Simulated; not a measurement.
PBE exchange is replaced step by step with exact exchange (0 % is PBE, 25 % PBE0; no dispersion term), basis def2-SVP. System: Ru(C5H4Me)(CO)2(SH) (C8H8O2RuS). Charge 0, multiplicity 1. Geometry: PBE-D4/def2-SVP, each spin state at its own.

Geometry of the singlet:

Cartesian coordinates in Å:
```
Ru 0.474 0.822 0.190
C -0.650 -1.163 -0.310
C -1.460 -1.982 0.645
C -1.141 -0.094 -1.140
C -0.045 0.391 -1.945
C 1.125 -0.361 -1.600
C 0.749 -1.319 -0.585
H -0.826 -2.418 1.439
H -1.953 -2.814 0.099
H -2.249 -1.375 1.129
H -2.176 0.266 -1.168
H -0.103 1.181 -2.703
H 2.119 -0.253 -2.051
H 1.412 -2.053 -0.111
C 0.061 2.630 0.186
O -0.217 3.760 0.150
C 2.138 1.155 0.944
O 3.196 1.332 1.397
S -0.489 0.605 2.400
H 0.038 1.690 3.034
```

In the def2 sets Ru takes a core potential; there is no spin–orbit coupling.

```json
{"exact exchange (%)": "5", "HOMO (eV)": "-4.62", "LUMO (eV)": "-1.95", "gap (eV)": "2.67", "triplet − singlet (kJ/mol)": "186.9"}
{"exact exchange (%)": "15", "HOMO (eV)": "-5.08", "LUMO (eV)": "-1.58", "gap (eV)": "3.50", "triplet − singlet (kJ/mol)": "193.6"}
{"exact exchange (%)": "35", "HOMO (eV)": "-6.02", "LUMO (eV)": "-0.82", "gap (eV)": "5.20", "triplet − singlet (kJ/mol)": "206.1"}
{"exact exchange (%)": "50", "HOMO (eV)": "-6.74", "LUMO (eV)": "-0.21", "gap (eV)": "6.53", "triplet − singlet (kJ/mol)": "214.8"}
```

Task: Fit a straight line to the column «triplet − singlet (kJ/mol)» against the share of exact exchange and predict its value at 10 %.

Result: With x = exact exchange (%) and y = triplet − singlet (kJ/mol): mean x = 26.25, mean y = 200.4; Σ(x − x̄)(y − ȳ) = 755.3, Σ(x − x̄)² = 1219; slope b = 0.6196, intercept a = ȳ − b·x̄ = 184.1. The residuals of the fitted rows reach 0.3. At x = 10 the line gives 184.1 + (0.6196 × 10) = 190.3; the run gave 190.3, the same within rounding.

Run times: 10 timed runs behind this (inputs of 20 atoms) needed 6 to 9 s of wall time each (median 6.8 s), on one NVIDIA H100 GPU, with 2 threads of AMD EPYC 7R13. Launch command: `dft run in.yaml --threads 2 --pin off --events-out ev --progress --plain --max-ram 32768MiB --backend cuda --devices 0, --max-vram 18GiB`. The hosts and some GPUs were shared, and the program was a development build.
